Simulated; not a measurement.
Basis sets compared for Cu(hfac)(PH3) (C5H4CuF6O2P). Total charge 0; singlet. Geometry PBE-D4/def2-SVP. The program on 2 threads of AMD EPYC 7R13 on a shared host and a share (18 GiB) of an NVIDIA H100 80GB HBM3; times are rough, and most runs start from earlier orbitals.

| atom | x (Å) | y (Å) | z (Å) |
| --- | --- | --- | --- |
| Cu1 | -1.359 | -0.990 | 0.541 |
| O2 | -0.456 | -0.819 | -1.206 |
| C3 | 0.519 | -0.027 | -1.384 |
| C4 | 1.080 | -0.061 | -2.824 |
| F5 | 0.098 | 0.193 | -3.713 |
| F6 | 1.579 | -1.287 | -3.094 |
| F7 | 2.067 | 0.841 | -3.026 |
| C8 | 1.131 | 0.836 | -0.451 |
| C9 | 0.729 | 0.928 | 0.898 |
| C10 | 1.512 | 1.881 | 1.829 |
| F11 | 0.665 | 2.720 | 2.459 |
| F12 | 2.424 | 2.630 | 1.169 |
| F13 | 2.168 | 1.166 | 2.770 |
| O14 | -0.210 | 0.308 | 1.486 |
| H15 | 1.966 | 1.458 | -0.788 |
| P16 | -3.040 | -2.160 | 1.180 |
| H17 | -3.274 | -3.473 | 0.654 |
| H18 | -4.355 | -1.645 | 0.940 |
| H19 | -3.243 | -2.500 | 2.559 |

Single mean-field runs in def2-TZVP are fitted with def2-universal-jkfit.

Binding counts from free atoms (Cu doublet, O triplet, C triplet, F doublet, H doublet, P quartet) in the same basis, without a counterpoise term.

| level | functions | energy (Eh) | HOMO (eV) | LUMO (eV) | binding per atom (eV) | wall time |
| --- | --- | --- | --- | --- | --- | --- |
| PBE-D4/def2-SVP | 251 | -2922.0202 | -5.20 | -2.83 | 4.64 | 8.5 s |
| PBE0-D4/def2-SVP | 251 | -2922.0392 | -6.82 | -2.09 | 4.41 | 8.5 s |

(1) Estimate the rows for PBE-D4/def2-TZVP, PBE0-D4/def2-TZVP (with forces).

Answers

(1) 
```
                          level  functions  energy (Eh)  HOMO (eV)  LUMO (eV)  binding per atom (eV)  wall time
               PBE-D4/def2-TZVP        509   -2923.4981      -5.56      -3.17                   4.49       10 s
PBE0-D4/def2-TZVP (with forces)        509   -2923.5041      -7.09      -2.33                   4.30       14 s
```
